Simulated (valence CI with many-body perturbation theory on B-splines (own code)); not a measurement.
## Md LXXI: electric-dipole lines

Computed by configuration interaction combined with many-body perturbation theory (CI+MBPT): three valence electrons over a frozen Dirac-Fock core [Ar] 3d10, a basis of 11 s, 11 p, 9 d, 7 f, 5 g, 2 h, 1 i functions for each j, with the one-electron correlation potential Σ1 (screened to all orders), the two-electron term Σ2, the three-electron term Σ3, Breit, model QED; selected single and double excitations, second order for the rest (own B-spline code, finite nucleus).

The last digits are not significant, and no measured levels were compared; by estimate large intervals hold to a few tenths of a per cent, small ones and those within an open d or f shell to about a per cent.

Lines 1 to 50 of 280 in falling wavelength, among levels below 14577 × 10³ cm⁻¹, chosen from the strongest by gf and those to the six lowest levels. Wavelengths and rates use the calculated energies. Electric multipoles are in the length gauge, E1 and E2 with the static RPA response of the core. Weak lines are less certain than strong ones. Lines between different terms over intervals too small for the method are left out, as are lines whose strength nearly cancels. The highest levels of a list are the least certain.

Levels are named by their leading jj configuration (3d3/2^4 stands for four electrons in 3d with j = 3/2), which in mixed levels can hold well under half, so a name can repeat and another be missing. Letters in brackets count levels of one name in rising energy.

```tsv
λ vac (nm)	Upper	Lower	A (s⁻¹)	S (a.u.)
8.276	(4p1/2 4p3/2 4d3/2) J=7/2	(4s 4p3/2 4d3/2) J=5/2 [b]	1.89e+10	4.24e-02
8.074	(4s 4p1/2 4d3/2) J=5/2	(4s^2 4d3/2) J=3/2	3.31e+10	5.16e-02
8.070	(4s 4p1/2 4p3/2) J=3/2 [a]	(4s^2 4p3/2) J=3/2	6.80e+09	7.05e-03
7.800	(4p1/2 4p3/2 4d5/2) J=9/2	(4s 4p3/2 4d5/2) J=7/2 [b]	1.75e+10	4.09e-02
7.620	(4p1/2 4p3/2 4d5/2) J=7/2 [b]	(4s 4p3/2 4d5/2) J=5/2 [b]	3.38e+10	5.90e-02
7.580	(4p1/2 4p3/2^2) J=5/2	(4s 4p3/2^2) J=3/2	2.91e+10	3.75e-02
7.559	(4p1/2^2 4d3/2) J=3/2	(4s 4p1/2 4d3/2) J=3/2 [b]	3.17e+10	2.70e-02
7.502	(4s 4p1/2 4f5/2) J=7/2	(4s^2 4f5/2) J=5/2	5.07e+10	8.44e-02
7.454	(4s 4p1/2 4d5/2) J=7/2	(4s^2 4d5/2) J=5/2	4.66e+10	7.62e-02
7.400	(4s 4p1/2 4p3/2) J=5/2	(4s^2 4p3/2) J=3/2	4.07e+10	4.89e-02
7.380	(4s 4p1/2 4f7/2) J=9/2	(4s^2 4f7/2) J=7/2	6.19e+10	1.23e-01
7.373	(4p1/2^2 4d3/2) J=3/2	(4s 4p1/2 4d3/2) J=1/2	2.94e+10	2.33e-02
7.252	(4p1/2 4p3/2 4d3/2) J=5/2 [b]	(4s 4p3/2 4d3/2) J=5/2 [b]	2.08e+10	2.34e-02
7.251	(4p1/2 4p3/2 4d3/2) J=5/2 [a]	(4s 4p3/2 4d3/2) J=5/2 [a]	3.13e+10	3.53e-02
7.239	(4p1/2 4p3/2 4d5/2) J=9/2	(4s 4p3/2 4d5/2) J=7/2 [a]	2.11e+10	3.95e-02
7.218	(4s 4p1/2 4f7/2) J=7/2 [b]	(4s^2 4f7/2) J=7/2	4.83e+10	7.17e-02
7.210	(4p1/2 4p3/2 4d3/2) J=5/2 [a]	(4s 4p3/2 4d3/2) J=3/2 [a]	2.03e+10	2.25e-02
7.189	(4s 4p1/2 4f5/2) J=5/2 [b]	(4s^2 4f5/2) J=5/2	4.74e+10	5.21e-02
7.158	(4s 4p1/2 4f5/2) J=3/2	(4s^2 4f5/2) J=5/2	5.79e+10	4.19e-02
7.149	(4p1/2 4p3/2 4d5/2) J=3/2 [b]	(4s 4p3/2 4d5/2) J=3/2 [b]	3.72e+10	2.68e-02
7.135	(4p1/2 4p3/2 4d5/2) J=1/2	(4s 4p3/2 4d5/2) J=3/2 [b]	6.04e+10	2.17e-02
7.133	(4s 4p1/2 4d3/2) J=1/2	(4s^2 4d3/2) J=3/2	5.92e+10	2.12e-02
7.118	(4s 4p1/2 4f7/2) J=5/2	(4s^2 4f7/2) J=7/2	5.83e+10	6.22e-02
7.074	(4p1/2^2 4p3/2) J=3/2	(4s 4p1/2 4p3/2) J=3/2 [b]	4.38e+10	3.06e-02
7.068	(4s 4p1/2 4d5/2) J=5/2 [b]	(4s^2 4d5/2) J=5/2	4.63e+10	4.85e-02
7.060	(4p1/2 4p3/2 4d3/2) J=7/2	(4s 4p3/2 4d3/2) J=7/2	3.91e+10	5.43e-02
7.057	(4p1/2 4p3/2 4d3/2) J=3/2 [a]	(4s 4p3/2 4d3/2) J=3/2 [a]	3.54e+10	2.46e-02
7.030	(4s 4p1/2^2) J=1/2	(4s^2 4p1/2) J=1/2	9.51e+10	3.26e-02
7.029	(4p1/2 4p3/2 4d5/2) J=5/2 [a]	(4s 4p3/2 4d5/2) J=3/2 [a]	4.32e+10	4.44e-02
6.990	(4p1/2^2 4d5/2) J=5/2	(4s 4p1/2 4d5/2) J=3/2	4.82e+10	4.88e-02
6.973	(4s 4p1/2 4d5/2) J=3/2	(4s^2 4d5/2) J=5/2	6.09e+10	4.08e-02
6.967	(4s 4p1/2 4d3/2) J=3/2 [b]	(4s^2 4d3/2) J=3/2	4.12e+10	2.75e-02
6.908	(4p1/2 4p3/2 4d5/2) J=3/2 [b]	(4s 4p3/2 4d5/2) J=1/2	4.59e+10	2.99e-02
6.897	(4p1/2^2 4d5/2) J=5/2	(4s 4p1/2 4d5/2) J=5/2 [b]	5.96e+10	5.79e-02
6.889	(4p1/2 4p3/2 4d5/2) J=5/2 [b]	(4s 4p3/2 4d5/2) J=7/2 [b]	3.31e+10	3.20e-02
6.881	(4p1/2^2 4f5/2) J=5/2	(4s 4p1/2 4f5/2) J=3/2	6.07e+10	5.86e-02
6.871	(4p1/2 4p3/2 4d5/2) J=7/2 [b]	(4s 4p3/2 4d5/2) J=7/2 [b]	1.59e+10	2.03e-02
6.852	(4p1/2 4p3/2^2) J=1/2	(4s 4p3/2^2) J=1/2	9.43e+10	3.00e-02
6.852	(4p1/2^2 4f5/2) J=5/2	(4s 4p1/2 4f5/2) J=5/2 [b]	7.24e+10	6.90e-02
6.827	(4p1/2^2 4f7/2) J=7/2	(4s 4p1/2 4f7/2) J=5/2	8.34e+10	1.05e-01
6.825	(4p1/2 4p3/2 4d3/2) J=7/2	(4s 4p3/2 4d3/2) J=5/2 [a]	1.45e+10	1.83e-02
6.738	(4p1/2^2 4f7/2) J=7/2	(4s 4p1/2 4f7/2) J=7/2 [b]	8.34e+10	1.01e-01
6.733	(4p1/2 4p3/2 4d5/2) J=3/2 [a]	(4s 4p3/2 4d5/2) J=5/2 [a]	8.59e+10	5.18e-02
6.695	(4s 4p1/2 4p3/2) J=3/2 [b]	(4s^2 4p3/2) J=3/2	6.27e+10	3.72e-02
6.656	(4p1/2 4p3/2 4d5/2) J=5/2 [a]	(4s 4p3/2 4d5/2) J=5/2 [a]	5.08e+10	4.43e-02
6.602	(4p1/2^2 4f7/2) J=7/2	(4s 4p1/2 4f7/2) J=9/2	1.20e+11	1.37e-01
6.595	(4s 4p1/2 4p3/2) J=1/2	(4s^2 4p3/2) J=3/2	7.05e+10	2.00e-02
6.590	(4p1/2^2 4f5/2) J=5/2	(4s 4p1/2 4f5/2) J=7/2	1.26e+11	1.07e-01
6.580	(4p1/2^2 4d3/2) J=3/2	(4s 4p1/2 4d3/2) J=5/2	1.36e+11	7.66e-02
6.566	(4p1/2^2 4d5/2) J=5/2	(4s 4p1/2 4d5/2) J=7/2	1.23e+11	1.03e-01
```

Cost: the calculation behind this took 98 s on one thread of Arm Neoverse V2. The host was shared with other jobs, which can slow a run.
